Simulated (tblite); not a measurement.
Problem. Write Cartesian coordinates for `C#CC#CC1=NC=NC=N1` as optimised with GFN2-xTB.

Solution. 
```
atom  x, y, z in Å
C1     4.4945   -1.2000    0.3867
C2     3.3339   -0.8891    0.2849
C3     2.0309   -0.5409    0.1719
C4     0.8637   -0.2299    0.0715
C5    -0.4938    0.1319   -0.0444
N6    -1.3713   -0.8234   -0.3682
C7    -2.6211   -0.4221   -0.4616
N8    -3.0521    0.8147   -0.2652
C9    -2.1036    1.6828    0.0521
N10   -0.8226    1.4087    0.1770
H11    5.5040   -1.4706    0.4753
H12   -3.3602   -1.1700   -0.7219
H13   -2.4068    2.7085    0.2242
```

Any rigid rotation of these coordinates is as good. Atoms count from 1 in this order. N8 (pyridine-type nitrogen) is bent (angle 114.5°). The 6 C–N bonds span 1.316 Å (C9–N10, aromatic) to 1.337 Å (C5–N6, aromatic), a spread of 0.021 Å. The 6-membered ring C5–N6–C7–N8–C9–N10 has internal angles of 114.5° to 125.7°; it is planar, 0.00 Å rms from its mean plane, widest ring torsion 0°. The 10 heavy atoms lie in one plane (0.001 Å rms).

Bonds between heavy atoms (Å): C1≡C2 1.206, C2–C3 1.353, C3≡C4 1.212, C4–C5 1.410, C5–N6 1.337, N6–C7 1.316, C7–N8 1.324, N8–C9 1.324, C9–N10 1.316, C5–N10 1.337.

Computed geometry: GFN2-xTB, gas phase.

Point group: C2v (every atom within 0.08 Å of its image). Its GFN2-xTB frequencies are all real (lowest 62 cm⁻¹).

Wall time of the runs with 13 atoms in the input: GFN2-xTB geometry optimisation, 0.11 s; GFN2-xTB harmonic vibrations run, 0.4 s. They ran on one thread of Arm Neoverse V1. This isn't a like-for-like benchmark. The hosts were shared, so the times are rough.
